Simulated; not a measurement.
Reactions of `CC(Cl)=C(O)O`.

Gas-phase electronic energies from the program, PBE0-D4/def2-TZVP geometries. CCSD(T)/CBS adds triple-zeta CCSD(T) − MP2 to the extrapolated MP2 energy (def2 sets, frozen cores). This one scheme is used for every species, atoms too. Double bonds are as drawn, so ΔE can hold a change between cis and trans. DFT in def2-TZVPP. B3LYP here is the variant with VWN-RPA as its local correlation; programs differ in this. Open shells (•) are unrestricted, without spin–orbit coupling. Spin–orbit coupling would lower the free atoms: a little for C, Cl, O. Each species was taken in one conformer, which may not be the lowest.

```
                                                     reaction  ωB97X-V (kJ/mol)  B3LYP-D4 (kJ/mol)  CCSD(T)/CBS(def2) (kJ/mol)
`CC(Cl)=C(O)O` + `BN[SiH2]Cl` → `BN(C)[SiH2]Cl` + `OC(O)=CCl`                25                 25                          28
             `CC(Cl)=C(O)O` → `[CH2]` (triplet) + `OC(O)=CCl`               440                423                         431
                    `CC(Cl)=C(O)O` + H₂ → `C/C(Cl)=C\O` + H₂O               -64                -67                         -77
                    `CC(Cl)=C(O)O` → 3 C• + Cl• + 5 H• + 2 O•              4387               4370                        4382
                              `CC(Cl)=C(O)O` → `CO/C=C(\O)Cl`                83                 78                          86
                      `CC(Cl)=C(O)O` + H₂ → `OC(O)=CCl` + CH₄               -75                -76                         -72
                `CC(Cl)=C(O)O` + CH₄ → `C/C(O)=C(\C)Cl` + H₂O               -30                -31                         -45
                       `CC(Cl)=C(O)O` + H₂ → `CC=C(O)O` + HCl               -84                -83                         -86
      `CC(Cl)=C(O)O` + dimethylamine → `CN(C)C` + `OC(O)=CCl`                 9                 10                          11
```

Largest T1 diagnostic: 0.012, for `CO/C=C(\O)Cl`.

Wall times of runs on species here (2 to 13 atoms): PBE0-D4/def2-TZVPP single point (15 runs), 0.05 to 4.6 s each on 2 to 4 threads, plus one NVIDIA H100 GPU for one of the runs; PBE0-D4/def2-TZVP vibrational analysis (13 runs), 0.15 s to 3.1 min each on 2 to 4 threads. They ran on various AMD EPYC, Arm Neoverse and Intel Xeon processors (where recorded). Some hosts and some GPUs were shared with other jobs. The program was a development build.
